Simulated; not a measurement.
The table gives one normalised radial function P(r) = r R(r) of Bk in [Rn] 5f9 7s2 (r in bohr). All-electron calculation, scalar-relativistic Kohn-Sham, LDA (Slater exchange, Perdew-Wang correlation), spin-polarised, spherical densities, finite nucleus; open shells are filled with parallel spins first (spin-orbit coupling, left out, can overturn this in heavy ions); Fermi nuclear charge, rms radius 5.82 fm (estimated from 0.836 A^(1/3) + 0.57 fm); hard spherical wall at 15 bohr. Program: a radial shooting solver on a logarithmic mesh with Libxc functionals.

r          P
0.0008452   0.0206
0.001173    0.0250
0.001629    0.0297
0.002243    0.0343
0.003114    0.0383
0.004322    0.0403
0.006       0.0384
0.008263    0.0305
0.01147     0.0141
0.01592    -0.0110
0.0221     -0.0398
0.03069    -0.0588
0.04226    -0.0486
0.05866     0.0021
0.08143     0.0671
0.113       0.0747
0.1557     -0.0155
0.2161     -0.1120
0.3        -0.0441
0.4165      0.1317
0.5735      0.1212
0.7962     -0.1253
1.105      -0.2557
1.534      -0.0463
2.113       0.3112
2.933       0.5446
4.072       0.5243
5.652       0.3286
7.784       0.1319
10.81       0.0288
15          0.0000

Which n and l does it have? It may be an empty orbital.

Answer. n = 7, l = 0: the number of nodes gives n - l - 1 = 6, the rise at small r (about r^(l+1), flatter next to the nucleus through relativity) gives l, and the extent must fit the shell. The curve is that of 7s down; the table hardly tells the two spins apart. 7s down: eigenvalue -3.989 eV, 6 radial nodes at r = 0.0139, 0.0581, 0.149, 0.326, 0.685, 1.60 bohr, <r> = 4.00 bohr, 90 % of the charge inside 5.93 bohr.

Run time: the calculation behind this needed 0.28 s of wall time on one thread (processor not recorded).
